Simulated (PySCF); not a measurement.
XPS shifts beside NMR shieldings

C7H10B (charge -1).
SMILES with atom numbers: `[CH3:1][b-:2]1[cH:3][cH:4][cH:5][cH:6][c:7]1[CH3:8]`

Structure used (PBE0-D3(BJ)/def2-SVP), in Å, numbered top down from 1:
```
atom  x, y, z in Å
C1    -1.115   -2.084   -0.173
B2    -0.020   -0.904   -0.077
C3     1.473   -1.151   -0.090
C4     2.367   -0.080   -0.004
C5     1.928    1.246    0.098
C6     0.554    1.539    0.117
C7    -0.439    0.562    0.037
C8    -1.884    0.992    0.063
H9    -1.800   -1.945   -1.033
H10   -0.662   -3.087   -0.277
H11   -1.768   -2.114    0.722
H12    1.915   -2.158   -0.167
H13    3.454   -0.260   -0.013
H14    2.657    2.062    0.166
H15    0.258    2.599    0.201
H16   -2.415    0.736   -0.875
H17   -1.999    2.083    0.211
H18   -2.455    0.490    0.867
```

Binding energies: delta-SCF UKS SCAN, pcX-2 on the ionised atom, pcseg-1 elsewhere, spin-free X2C (PySCF). Shieldings: GIAO PBE/pcSseg-1, non-relativistic, same geometry.

| atom | C 1s (eV) |
| --- | --- |
| C1 | 285.11 |
| C3 | 283.49 |
| C4 | 284.65 |
| C5 | 284.32 |
| C6 | 284.64 |
| C7 | 283.72 |
| C8 | 286.03 |

Question: What are the absolute isotropic shieldings of these atoms?

Answer: 
```tsv
atom	environment	C 1s (eV)	isotropic shielding (ppm)
C3	aromatic CH carbon	283.49	53.3
C7	substituted aromatic carbon	283.72	46.4
C5	aromatic CH carbon	284.32	70.6
C6	aromatic CH carbon	284.64	48.0
C4	aromatic CH carbon	284.65	49.0
C1	sp3 carbon bound to boron	285.11	174.4
C8	benzylic-type carbon	286.03	151.1
```

Question: Among the listed atoms, is the one with the highest binding energy also the least shielded?

Answer: No. The highest binding energy is at C8 (286.03 eV, shielding 151.1 ppm), the lowest shielding at C7 (46.4 ppm, 283.72 eV).

Over these 7 sites the two quantities correlate at r = 0.75. By binding energy: C3 < C7 < C5 < C6 ≈ C4 < C1 < C8. By shielding: C7 < C6 < C4 < C3 < C5 < C8 < C1.

The species carries charge -1, so core ionisation leaves a neutral species. The basis sets have no added diffuse functions. Isolated species at its PBE0-D3(BJ)/def2-SVP geometry, gas phase.

Run times: of two timed runs behind this (inputs of 18 atoms), the shorter took 34 s of wall time and the longer 2 min, on one thread (processor not recorded). Of these: PBE/pcSseg-1 NMR shielding, 34 s.
